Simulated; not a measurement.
Values are calculated unless marked as measured or tabulated.
Task: Coulomb parameter of the 5f shell of neutral americium in the model configuration [Rn] 5f6 6d1 7s2, as a second difference U = [E(n + 0.25) + E(n - 0.25) - 2 E(n)] / (0.25)^2 with all orbitals relaxed. "Bare": the charge of the atom changes with n. "Screened": the 6d shell takes up the change at fixed total charge, which measures U(5f,5f) + U(6d,6d) - 2 U(5f,6d). Code: a radial shooting solver on a logarithmic mesh with Libxc functionals. Model: scalar-relativistic Kohn-Sham, PBE, spin-unpolarised, spherical densities, point nucleus. Estimate both.

Result: U(bare) = 10.100 eV, U(screened by 6d) = 2.668 eV, against the Slater integral F0(5f,5f) = 19.503 eV with frozen orbitals. The step up makes a negative ion, whose loosely bound charge lowers the bare value.

Time and hardware: 5 timed runs behind this took 0.35 to 0.36 s of wall time each (median 0.36 s), on one thread (processor not recorded).
